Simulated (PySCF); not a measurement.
## [La(Cp)]2+ relaxed at several levels

Computed with PySCF 2.14.0, PBE0, def2-SVP on the ligands, density fitting, scalar-relativistic core potentials, no spin-orbit coupling, vacuum. Each row is relaxed at its own level from the same template. Distances are means of the shortest metal–ligand contacts, charges and spins Mulliken's; removal energies are rigid, with the ligand's formal charge and no counterpoise, so too large; for an anion taken off a cation in vacuum most of it is the attraction of opposite charges, and multiply charged cations can part far more cheaply with an electron moved from ligand to metal. lcecp potentials hold a fixed number of 4f electrons in the core, out of states, spins and gaps. Ligands: Cp cyclopentadienyl.

| level | basis on the metal | point group | M–Cp (Å) | charge on M (e) | HOMO–LUMO gap (eV) | removal of one Cp (eV) | strongest infrared band, degenerate modes summed (cm⁻¹) | unstable modes (below −25 cm⁻¹) |
| --- | --- | --- | --- | --- | --- | --- | --- | --- |
| PBE0 | lcecp-1-SVP with ECP46 | C5v | 2.658 | 1.59 | – | 23.49 | 3228 | 0 |

(1) What does the calculation give for PBE0, def2-SVP with ECP46?

One start shape was tried for each, so a minimum needn't be the lowest isomer.

Answers

(1) point group: C5v, M–Cp (Å): 2.657, charge on M (e): 1.58, HOMO–LUMO gap (eV): 4.65, removal of one Cp (eV): 23.48, strongest infrared band, degenerate modes summed (cm⁻¹): 3226, unstable modes (below −25 cm⁻¹): 0.
```xyz
11

La    0.0000    0.0000   -0.7439
C     1.2093    0.0000    1.6215
C     0.3737    1.1501    1.6215
C    -0.9783    0.7108    1.6215
C    -0.9783   -0.7108    1.6215
C     0.3737   -1.1501    1.6215
H     2.3027    0.0000    1.6795
H     0.7116    2.1900    1.6795
H    -1.8629    1.3535    1.6795
H    -1.8630   -1.3535    1.6795
H     0.7116   -2.1900    1.6795
```

Time and hardware: 8 timed runs behind this (inputs of 11 atoms) took 0.1 s to 3 min of wall time each (median 50 s), on 2 threads of Arm Neoverse V1 or Intel Xeon Platinum 8259CL (Skylake/Cascade Lake). The hosts were shared, so the times are rough.
